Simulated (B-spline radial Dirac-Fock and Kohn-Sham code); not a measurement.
Z = 90 (thorium), transition energy 2000 keV. These are calculated numbers from an atomic code on a B-spline grid; the model is a Dirac-Hartree-Slater potential of the neutral atom with a Latter tail (no hole, which puts coefficients of high multipoles low close above an edge), finite nucleus with surface currents. Subshells that would emit electrons below 1 keV are left out, and so is internal pair formation.

Task: A pure transition shows α(K) = 0.0166, L1/L2 = 6.52 and L1/L3 = 75.8. What is its multipolarity?
A. E2
B. M4
C. E3
D. M3
E. E4
F. E1
G. M2
H. M1

Result: D. For comparison, α(K), L1/L2, L1/L3 are E1 0.000889, 14.6, 28.1; E2 0.00224, 6.35, 37.8; E3 0.00439, 3.71, 39.9; E4 0.00740, 2.63, 36.1; M1 0.00433, 9.82, 157; M2 0.0103, 8.21, 155; M4 0.0245, 5.32, 35.5.
